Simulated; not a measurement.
Reactions of `O[SiH2]C[Si](O)(O)O`.

Calculated with an electronic-structure code (gas phase, PBE0-D4/def2-TZVP geometries, no zero-point term in ΔE). CCSD(T)/CBS adds triple-zeta CCSD(T) − MP2 to the extrapolated MP2 energy (def2 sets, frozen cores). This one scheme is used for every species. DFT in def2-TZVPP. For As, Ga outer-core shells are correlated without core-valence functions, which leaves a few kJ/mol of doubt a bond. Scalar relativity is left out up to krypton. One conformer a species, not always the lowest. Close contacts that the SMILES don't draw, and that count in the energies: Ga···O 2.24 Å in `O[SiH2][CH2][GaH2]`.

```
                                                                     reaction  r2SCAN-D4 (kJ/mol)  ωB97X-V (kJ/mol)
`O[SiH2]C[Si](O)(O)O` + `[NH2][GaH2]` → `N[Si](O)(O)O` + `O[SiH2][CH2][GaH2]`                 -13               -12
                  `O[SiH2]C[Si](O)(O)O` + `PS` → `O[SiH2]PS` + `C[Si](O)(O)O`                  -2                 2
             `O[SiH2]C[Si](O)(O)O` + arsine → `O[SiH2]C[AsH2]` + `O[SiH](O)O`                  63                60
                `O[SiH2]C[Si](O)(O)O` + `BOB` → `BO[Si](O)(O)O` + `BC[SiH2]O`                  10                16
                      `O[SiH2]C[Si](O)(O)O` + H₂O → `OC[Si](O)(O)O` + silanol                 145               137
```

(1) Give the CCSD(T)/CBS values in the same order. (An estimate is asked.)

Largest T1 diagnostic: 0.014, for `[NH2][GaH2]`.

## Answers

(1) The calculation gave: -15, 0, 54, 14, 149 kJ/mol.

Wall times of runs on species here (3 to 15 atoms): r2SCAN-D4/def2-TZVPP single point (16 runs), 0.45 to 9.5 s each on 2 to 4 threads, plus one NVIDIA H100 GPU for one of the runs; PBE0-D4/def2-TZVP vibrational analysis (13 runs), 0.8 s to 3 min each on 2 to 4 threads, plus one NVIDIA H100 GPU for one of the runs. They ran on various AMD EPYC, Arm Neoverse and Intel Xeon processors (where recorded). Some hosts and some GPUs were shared, and the program was a development build.
